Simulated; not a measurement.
Values are calculated unless marked as measured or tabulated.
Po V, 80 electrons, occupied as [Kr] 4d10 4f14 5s2 5p5.75 5d10 6s2 5f0.25 (fractional occupations, a model configuration). Level of theory: scalar-relativistic Kohn-Sham, RPBE, spin-polarised, spherical densities, finite nucleus; open shells are filled with parallel spins first (spin-orbit coupling, left out, can overturn this in heavy ions); Fermi nuclear charge, rms radius 5.5628 fm (a radial shooting solver on a logarithmic mesh with Libxc functionals).

Radial electron density D(r) = 4 pi r^2 rho(r):

```
   r/bohr * D(r) (the largest magnitude, 160, reaches the edge; | marks zero)
0.0006945 |  *
0.0009412 |   *
 0.001276 |      *
 0.001743 |         *
 0.002362 |              *
 0.003201 |                    *
 0.004338 |                           *
 0.005879 |                                 *
 0.007968 |                                      *
  0.01089 |                                       *
  0.01475 |                                     *
  0.01999 |                                   *
   0.0271 |                                       *
  0.03672 |                                                 *
  0.04977 |                                                      *
  0.06745 |                                               *
  0.09215 |                                           *
   0.1249 |                                                  *
   0.1693 |                                           *
   0.2294 |                             *
   0.3109 |                                  *
   0.4213 |                             *
   0.5756 |             *
   0.7801 |         *
    1.057 |      *
    1.433 |  *
    1.942 |*
    2.632 *
    3.595 *
    4.873 *
    6.604 *
```

D(r) has 4 maxima, at r = 0.0101, 0.0482, 0.133, 0.339 bohr, and minima at 0.0198, 0.0851, 0.241 bohr, inside which lie 1.86, 10.92, 30.03 electrons.

The calculation behind this took 0.43 s on one thread (processor not recorded).
